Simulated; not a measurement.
Trend from Ac4+ to Lr4+: ionisation energy by Delta-SCF between NIST ground configurations, and size. Method: scalar-relativistic Kohn-Sham, PBE, spin-polarised, spherical densities, finite nucleus; open shells are filled with parallel spins first (spin-orbit coupling, left out, can overturn this in heavy ions); Fermi nuclear charge, rms radius of each element as measured or else 0.836 A^(1/3) + 0.57 fm; computed with a radial shooting solver on a logarithmic mesh with Libxc functionals.

| species | configuration | configuration of the ion | IE (eV) | NIST (eV) | kind | -e(HOMO) (eV) | outermost | <r> outermost (bohr) |
|---|---|---|---|---|---|---|---|---|
| Ac4+ | [Hg] 6p5 | [Hg] 6p4 | 57.559 | 55 | theory | 52.061 (6p) | 6p | 1.87 |
| Th4+ | [Rn] | [Hg] 6p5 | 60.790 | 58 | theory | 55.054 (6p) | 6p | 1.81 |
| Pa4+ | [Rn] 5f1 | [Rn] | 45.617 | 44.3 | theory | 38.275 (5f) | 6p | 1.77 |
| U4+ | [Rn] 5f2 | [Rn] 5f1 | 47.890 | 46 | theory | 40.356 (5f) | 6p | 1.73 |
| Np4+ | [Rn] 5f3 | [Rn] 5f2 | 50.043 | 48 | theory | 42.320 (5f) | 6p | 1.70 |
| Pu4+ | [Rn] 5f4 | [Rn] 5f3 | 52.097 | 49 | theory | 44.188 (5f) | 6p | 1.67 |
| Am4+ | [Rn] 5f5 | [Rn] 5f4 | 54.063 | 50 | theory | 45.973 (5f) | 6p | 1.64 |
| Cm4+ | [Rn] 5f6 | [Rn] 5f5 | 55.952 | 51 | theory | 47.685 (5f) | 6p | 1.62 |
| Bk4+ | [Rn] 5f7 | [Rn] 5f6 | 57.774 | 56 | theory | 49.333 (5f) | 6p | 1.59 |
| Cf4+ | [Rn] 5f8 | [Rn] 5f7 | 55.041 | 52 | theory | 46.696 (5f) | 6p | 1.57 |
| Es4+ | [Rn] 5f9 | [Rn] 5f8 | 56.980 | 54 | theory | 48.454 (5f) | 6p | 1.54 |
| Fm4+ | [Rn] 5f10 | [Rn] 5f9 | 58.840 | 55 | theory | 50.140 (5f) | 6p | 1.51 |
| Md4+ | [Rn] 5f11 | [Rn] 5f10 | 60.631 | 54 | theory | 51.761 (5f) | 6p | 1.49 |
| No4+ | [Rn] 5f12 | [Rn] 5f11 | 62.358 | 60 | theory | 53.322 (5f) | 6p | 1.47 |
| Lr4+ | [Rn] 5f13 | [Rn] 5f12 | 64.028 | 56 | theory | 54.829 (5f) | 6p | 1.44 |

Reference values: NIST Atomic Spectra Database (exp. = measured, semi-emp. = semi-empirical, theory = theoretical value adopted there). Open shells are spherical and high-spin; term and fine-structure splittings are not resolved. Spin-orbit splitting is averaged out at the scalar-relativistic level.

Run times: 30 timed runs behind this took 0.22 to 0.26 s of wall time each (median 0.24 s), on one thread (processor not recorded).
